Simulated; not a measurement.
Spin states of [BeCl]+ ([Be+][Cl]). Each multiplicity (1, 3) was relaxed separately, from its own r2SCANh/def2-TZVP geometry; that of the singlet:

```xyz
2

Be    -0.4772    -0.5267    -0.4903
Cl     0.4772     0.5267     0.4903
```

Charge 1. Energies are electronic, without zero-point terms. Only these multiplicities were tried. The multiplicity alone is fixed; the spatial state is the one that the search reached.

Task: Give the order of the spin states from frozen-core CCSD(T)/def2-TZVP (restricted for the singlet, unrestricted otherwise).

Result: Singlet < triplet. The singlet lies lowest; the triplet follows 73.8 kcal/mol above it.

| state | ΔE (kcal/mol) | <S²> of the reference | point group | bonding | Hessian |
|---|---|---|---|---|---|
| singlet | 0.0 | 0.00 | C∞v | same bonds | minimum |
| triplet | 73.8 | 2.01 | C∞v | same bonds | minimum |

- singlet: Bond lengths (Å): Be1–Cl2 1.739.
- triplet: Bonds (Å): Be1–Cl2 2.148.

Frozen core orbitals: 5, fewer than the noble-gas cores hold.
